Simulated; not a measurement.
Values are calculated unless marked as measured or tabulated.
Sc I, configuration [Ar] 3d1 4s2. Code: a radial shooting solver on a logarithmic mesh with Libxc functionals. Model: non-relativistic Kohn-Sham, BLYP, spin-unpolarised, spherical densities, point nucleus.

Radial electron density D(r) = 4 pi r^2 rho(r):

```
   r/bohr * D(r) (the largest magnitude, 25.5, reaches the edge; | marks zero)
 0.003601 | *
 0.004726 |  *
 0.006203 |    *
 0.008142 |       *
  0.01069 |           *
  0.01403 |                 *
  0.01841 |                         *
  0.02417 |                                   *
  0.03172 |                                            *
  0.04164 |                                                   *
  0.05466 |                                                    *
  0.07174 |                                                *
  0.09417 |                                         *
   0.1236 |                                       *
   0.1622 |                                             *
   0.2113 |                                                      *
   0.2773 |                                                     *
    0.364 |                                      *
   0.4777 |                    *
   0.6271 |              *
   0.8231 |                 *
     1.08 |                 *
    1.418 |          *
    1.861 |    *
    2.443 | *
    3.207 | *
    4.209 |*
    5.525 *
    7.252 *
    9.519 *
    12.49 *
```

D(r) has 3 maxima, at r = 0.0509, 0.240, 0.935 bohr, and minima at 0.116, 0.612 bohr, inside which lie 2.14, 10.38 electrons.

Time and hardware: the run behind this took 0.1 s of wall time on one thread (processor not recorded).
